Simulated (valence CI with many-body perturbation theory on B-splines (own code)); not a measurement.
Values are calculated unless marked as measured or tabulated.
# Ladder of approximations for Rn XXXVII

Level of theory: configuration interaction combined with many-body perturbation theory (CI+MBPT): four valence electrons over a frozen Dirac-Fock core [Kr] 4d10, a basis of 8 s, 8 p, 9 d, 9 f, 6 g, 3 h, 2 i functions for each j, with the one-electron correlation potential Σ1, the two-electron term Σ2, the three-electron term Σ3, Breit, model QED; selected CI, second order for the rest, scaled by the run's own slope (own B-spline code, finite nucleus).

The last digits are not significant, and no measured levels were compared; by estimate large intervals hold to a few tenths of a per cent, small ones and those within an open d or f shell to about a per cent. Core correlation moves these levels by up to 6600 cm⁻¹, and in measured spectra 5 to 20 % of such shifts remained as error; rates that hang on mixing are uncertain with them. Only levels of the ground parity were solved; by the run's estimate the other parity begins above the list, which can be wrong where configurations are misplaced.

Each rung adds one term. CI alone is the Dirac-Coulomb CI over the frozen core; QED comes last and gives the full result, which names the levels. Energies are above (4f5/2^4) J=4 on the same rung, in cm⁻¹.

Levels are named by their leading jj configuration (3d3/2^4 stands for four electrons in 3d with j = 3/2), which in mixed levels can hold well under half, so a name can repeat and another be missing. Letters in brackets count levels of one name in rising energy.

```tsv
Level	CI alone	+ Σ1	+ Σ2	+ Σ3	+ Breit	Full
(4f5/2^4) J=2	43778	43775	40416	41150	42360	42330
(4f5/2^3 4f7/2) J=5 [a]	51613	52414	54178	54339	51419	51677
(4f5/2^3 4f7/2) J=6 [a]	81490	82508	84233	84295	79479	79793
(4f5/2^3 4f7/2) J=4 [a]	81573	82298	82289	82453	80469	80680
(4f5/2^3 4f7/2) J=1 [a]	85216	86036	85210	86068	84890	85132
(4f5/2^3 4f7/2) J=7	95159	96123	97104	97026	91422	91708
(4f5/2^3 4f7/2) J=3 [a]	97180	98034	97406	98022	95849	96096
(4f5/2^3 4f7/2) J=2 [a]	100693	101539	99719	100329	98661	98902
(4f5/2^3 4f7/2) J=8	103969	104885	105481	105507	99044	99310
(4f5/2^3 4f7/2) J=3 [b]	104940	105803	103691	104515	102955	103199
(4f5/2^3 4f7/2) J=2 [b]	110039	110998	110076	109613	107503	107779
(4f5/2^4) J=0	121619	121881	115643	116465	118413	118427
(4f5/2^3 4f7/2) J=5 [b]	125390	126436	125292	125660	121970	122263
(4f5/2^2 4f7/2^2) J=6 [a]	132895	134416	137023	136901	131275	131745
(4f5/2^3 4f7/2) J=4 [b]	141170	142465	140662	141778	138206	138574
(4f5/2^2 4f7/2^2) J=7 [a]	145962	147656	150201	150355	142994	143516
(4f5/2^2 4f7/2^2) J=8 [a]	156725	158466	160672	161032	152435	152967
(4f5/2^2 4f7/2^2) J=4 [a]	162599	164242	164393	164655	160260	160744
(4f5/2^3 4f7/2) J=1 [b]	165710	166766	161754	162698	162086	162362
(4f5/2^2 4f7/2^2) J=2 [a]	165156	166835	167366	168042	164211	164709
(4f5/2^3 4f7/2) J=4 [c]	169226	170417	167105	168211	164850	165181
(4f5/2^2 4f7/2^2) J=3 [a]	167762	169472	170142	170826	166372	166882
(4f5/2^2 4f7/2^2) J=5 [a]	171353	172906	172191	172510	167689	168142
(4f5/2^2 4f7/2^2) J=5 [b]	173961	175587	175213	175538	170589	171061
(4f5/2^2 4f7/2^2) J=2 [b]	172812	174429	174457	174299	170766	171238
(4f5/2^2 4f7/2^2) J=1	175110	176839	178029	178062	174095	174605
(4f5/2^3 4f7/2) J=6 [b]	180707	182055	179483	180265	175371	175735
(4f5/2^2 4f7/2^2) J=3 [b]	180868	182416	180563	181457	177924	178358
(4f5/2^2 4f7/2^2) J=9	187772	189527	190444	190961	181358	181875
(4f5/2^2 4f7/2^2) J=8 [b]	187106	188895	190880	190755	181874	182403
(4f5/2^2 4f7/2^2) J=4 [b]	189380	191073	191060	191466	186627	187119
```

Problem. How does the ionisation energy move along the ladder, and which term matters most?

Solution. CI alone 1494.2, + Σ1 1497.9, + Σ2 1508.1, + Σ3 1508.2, + Breit 1507.7, + QED 1507.8 eV. The largest step is Σ2, 10.2 eV. NIST lists 1520 ± 80 eV (theoretical).

The run behind this needed 4.4 min (wall time) on one thread of Intel Xeon at 2.3 GHz. The host was shared, so the time is rough.
